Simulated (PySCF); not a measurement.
H8N3Si3, charge +1, singlet, geometry from GFN2-xTB (a state made from the parent by changing its charge). Base run: PySCF with HF/3-21G.

Geometry (Å):
```xyz
14

N      0.6230    -1.5404     0.0825
Si     1.7396    -0.3253    -0.1890
N      1.1141     1.2255    -0.1689
Si    -0.6029     1.7330     0.0093
N     -1.4964     0.2553    -0.1276
Si    -1.1602    -1.3961     0.2735
H      0.9503    -2.4948     0.1333
H      3.1309    -0.5944    -0.4343
H      1.7476     2.0039    -0.2841
H     -0.8875     2.5763    -1.1445
H     -0.6740     2.3572     1.3278
H     -2.4700     0.4104    -0.3410
H     -1.7386    -2.2655    -0.7430
H     -1.4157    -1.7386     1.6701
```
Charge +1, spin multiplicity 1.
All else is at PySCF's defaults.
Base energy -1029.23408 Eh.

Variants of this job, named by their change:

```
change                                       ΔE vs base (µEh)  SCF cycles
-------------------------------------------  ----------------  ----------
base                                                      0.0           9
diis_space = 4                                            0.0          10
init_guess = huckel                                       0.0          10
conv_tol = 1e-4                                           0.2           5
DIIS = ADIIS                                              0.0          14
diis_space = 20                                           0.0           9
diis = off (with mf.max_cycle = 100)                      0.0          18
level_shift = 0.3 (with mf.max_cycle = 100)               0.0          12
conv_tol = 1e-11                                          0.0          11
init_guess = 1e                                           0.0          15
solver = newton                                           0.0           -
level_shift = 1.0 (with mf.max_cycle = 100)               0.0          20
level_shift = 0.5 (with mf.max_cycle = 100)               0.0          14
```
